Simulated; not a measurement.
Reactions of `FC[CH2][InH][SH]`.

Program: an electronic-structure code. Geometries: PBE0-D4/def2-TZVP. ΔE: electronic, gas phase. CBS: MP2 limit from def2 TZ/QZ plus the TZ coupled-cluster correction, frozen cores. This one scheme is used for every species, atoms too. For atomizations the MP2-based limit and the directly extrapolated one differ by several kJ/mol either way, and by 10 to 25 for some Ge, Se and Sn compounds, so smaller differences from it don't rank the levels. DFT in def2-TZVPP. Open shells (•) are unrestricted, without spin–orbit coupling. Spin–orbit coupling would lower the free atoms: a little for C, F, S; strongly for In. Elements past krypton have def2 core potentials. Bonds to In are less sure, by a few kJ/mol each and by 10 to 20 or more in all where they break to atoms, as the def2 sets lack core-valence functions. Each species was taken in one conformer, which may not be the lowest. Close contacts that the SMILES don't draw, and that count in the energies: In···F 2.64 Å in `FC[CH2][InH][SH]`.

```json
{"reaction": "`FC[CH2][InH][SH]` + `CC(O)Cl` → `C[CH](O)[InH][SH]` + `FCCCl`", "CCSD(T)/CBS(def2) (eV)": "?"}
{"reaction": "`FC[CH2][InH][SH]` + `CC` → `C[CH2][InH][SH]` + `CCF`", "CCSD(T)/CBS(def2) (eV)": "?"}
{"reaction": "`FC[CH2][InH][SH]` + H₂S → `[SH][InH][SH]` + `CCF`", "CCSD(T)/CBS(def2) (eV)": "-1.07"}
{"reaction": "`FC[CH2][InH][SH]` + CH₄ → `C[CH2][InH][SH]` + `CF`", "CCSD(T)/CBS(def2) (eV)": "0.40"}
{"reaction": "`FC[CH2][InH][SH]` + H₂ → `[SH][InH2]` + `CCF`", "CCSD(T)/CBS(def2) (eV)": "-0.25"}
{"reaction": "`FC[CH2][InH][SH]` + SiH₄ → `FCC[SiH3]` + `[SH][InH2]`", "CCSD(T)/CBS(def2) (eV)": "?"}
{"reaction": "`FC[CH2][InH][SH]` + `CC` → `CCCF` + `[CH3][InH][SH]`", "CCSD(T)/CBS(def2) (eV)": "0.04"}
{"reaction": "`FC[CH2][InH][SH]` + `OCF` → `FCCOCF` + `[SH][InH2]`", "CCSD(T)/CBS(def2) (eV)": "0.76"}
{"reaction": "`FC[CH2][InH][SH]` → 2 C• + F• + 6 H• + In• + S•", "CCSD(T)/CBS(def2) (eV)": "38.00"}
{"reaction": "`FC[CH2][InH][SH]` + H–F → `[F][InH][SH]` + `CCF`", "CCSD(T)/CBS(def2) (eV)": "-0.77"}
```

Q: Fill in the missing values. (An estimate is asked.)

A: The calculation gave: `FC[CH2][InH][SH]` + `CC(O)Cl` → `C[CH](O)[InH][SH]` + `FCCCl`: +0.61 eV; `FC[CH2][InH][SH]` + `CC` → `C[CH2][InH][SH]` + `CCF`: +0.15 eV; `FC[CH2][InH][SH]` + SiH₄ → `FCC[SiH3]` + `[SH][InH2]`: +0.07 eV.

Largest T1 diagnostic: 0.016, for `[F][InH][SH]`.

Wall-clock times of runs on species here (2 to 12 atoms): PBE0-D4/def2-TZVPP single point (21 runs), 0.05 to 5.5 s each on 2 to 4 threads, plus one NVIDIA H100 GPU for one of the runs; CCSD(T)/def2-TZVPP single point (21 runs), 0.1 s to 9.1 min each on 2 to 4 threads, plus one NVIDIA H100 GPU for 4 of the runs; PBE0-D4/def2-TZVP relaxation (21 runs), 0.15 to 95 s each on 2 to 4 threads, plus one NVIDIA H100 GPU for one of the runs; PBE0-D4/def2-TZVP vibrational analysis (19 runs), 0.15 s to 3.7 min each on 2 to 4 threads. They ran on various AMD EPYC, Arm Neoverse and Intel Xeon processors (where recorded). Some hosts and some GPUs were shared with other jobs. The program was a development build.
